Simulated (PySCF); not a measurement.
From one molecule to another.

First species: C5H5F3Si.
InChI=1S/C5H5F3Si/c6-5(7,8)4-1-2-9-3-4/h1-3H,9H2

Second species: C₄H₆F₃ (charge +1).
SMILES: `C[C+](CF)C(F)F`

Levels: PBE0/def2-SVPD for HOMO energy, LUMO energy, HOMO–LUMO gap, static isotropic polarisability and electronic spatial extent ⟨r²⟩ about the centre of nuclear charge; TDDFT PBE0/def2-SVPD for lowest singlet excitation; TDA PBE0/def2-SVPD for lowest triplet excitation (Tamm–Dancoff); GFN2-xTB for rotational constant A and rotational constant C. Geometries: GFN2-xTB. Each structure is a single optimised conformer of the isolated species, non-relativistic unless stated. Electronic properties by PySCF.

The conformers computed, where there is a choice (atom-mapped SMILES and torsion angles):
- `[F:1][C:2]([F:3])([F:4])[C:5]1=[CH:6][SiH2:7][CH:8]=[CH:9]1`: F1–C2–C5–C6 120°
- `[CH3:1][C+:2]([CH2:3][F:4])[CH:5]([F:6])[F:7]`: C1–C2–C3–F4 -173°, C1–C2–C5–F6 -123°

| property | column X | column Y |
| --- | --- | --- |
| HOMO energy | -7.39 eV | -15.54 eV |
| LUMO energy | -2.11 eV | -10.09 eV |
| HOMO–LUMO gap | 5.28 eV | 5.45 eV |
| lowest singlet excitation | 4.44 eV | 3.87 eV |
| lowest triplet excitation (Tamm–Dancoff) | 2.66 eV | 3.33 eV |
| static isotropic polarisability | 82.9 au | 50.0 au |
| electronic spatial extent ⟨r²⟩ about the centre of nuclear charge | 1438 bohr² | 740 bohr² |
| rotational constant A | 3.006 GHz | 3.476 GHz |
| rotational constant C | 0.771 GHz | 1.506 GHz |

(1) Which column belongs to which species?

(2) How does each property change from the first species to the second?

## Answers

(1) Column X is the first species and column Y the second. The first has 14 atoms and 76 electrons, the second 13 and 56; their charges are 0 and +1, their HOMO energies -7.39 eV and -15.54 eV.

(2) HOMO energy -8.15 eV; LUMO energy -7.98 eV; HOMO–LUMO gap +0.17 eV; lowest singlet excitation -0.57 eV; lowest triplet excitation (Tamm–Dancoff) +0.67 eV; static isotropic polarisability -32.9 au; electronic spatial extent ⟨r²⟩ about the centre of nuclear charge -698 bohr²; rotational constant A +0.470 GHz; rotational constant C +0.735 GHz.

On the first: The principal polarisabilities are 61.9, 82.6 and 104.1 au; their mean is the isotropic value. In wavenumbers S1 is 35800 cm⁻¹ (1 eV = 8065.54 cm⁻¹).

On the second: The vertical singlet–triplet gap S1 − T1 is 0.54 eV (TDDFT singlet less Tamm–Dancoff triplet; S1: HOMO→LUMO, weight 0.98; T1: HOMO→LUMO, weight 0.96). The principal polarisabilities are 38.7, 51.4 and 59.9 au; their mean is the isotropic value.

Of two timed runs behind this (TDDFT PBE0/def2-SVPD; inputs of 13 to 14 atoms), the shorter needed 56 s of wall time and the longer 2.4 min, on one thread of AMD EPYC or Intel Xeon at 2.5 GHz. The hosts were shared, so the times are rough.
